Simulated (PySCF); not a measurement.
**What settings do to a single point of [Pb(NH2)3]−**

The sound run of [Pb(NH2)3]− (singlet; a saddle point, relaxed within its symmetry) uses PySCF 2.14.0, RKS B3LYP, Pb def2-SVP with ECP60, N def2-SVP, H def2-SVP; non-relativistic Hamiltonian with scalar-relativistic core potentials where named; density fitting; no spin-orbit coupling, grid (50, 194), threshold 1e-8 Eh and 55 cycles, at the relaxed geometry:

```xyz
10

Pb    0.4516    1.3220    0.0000
N    -0.2026   -0.1154    1.7027
H     0.7182   -0.4194    2.0501
H    -0.5442   -0.9588    1.2202
N    -0.2026   -0.1154   -1.7027
H    -0.5442   -0.9588   -1.2202
H     0.7182   -0.4194   -2.0501
N     2.6020    0.6310    0.0000
H     2.8952   -0.3465    0.0000
H     3.4253    1.2324    0.0000
```

There Pb1 has a Mulliken charge of 0.28 e and the dipole about the centre of mass is 2.06 D. Each run below changes one thing and starts from free metal ions and neutral atoms unless it says otherwise; with 55 cycles, smearing, a level shift and second-order steps follow where DIIS fails, and their cycles count. Energy shifts count from the sound run.

```tsv
change	outcome	cycles	energy shift (eV)	largest force component (eV/Å)	charge on Pb1 (e)	dipole about the centre of mass (D)
cycle limit 8	not converged	8	–	–	–	–
threshold 0.001	converged	8	0.0000	0.01	0.28	2.07
start from a density of up to 30 smeared cycles (not counted)	converged	6	0.0000	0.00	0.28	2.06
```

How does the run with this change end: grid (10, 14)?

outcome converged, cycles 11, energy shift (eV) 10.70, largest force component (eV/Å) 8.44, charge on Pb1 (e) 0.41, dipole about the centre of mass (D) 2.46.

Unsound on purpose, so not properties of the compound: grid (10, 14).

Forces carry noise of the integration grid, about 0.01 to 0.03 eV/Å.

Cost: 6 timed runs behind this (inputs of 10 atoms; 1 unconverged or failed) lasted 0.8 to 99 s of wall time each (median 1.9 s), on 2 threads of AMD EPYC 9R45 (Zen 5). The hosts were shared, so the times are rough.
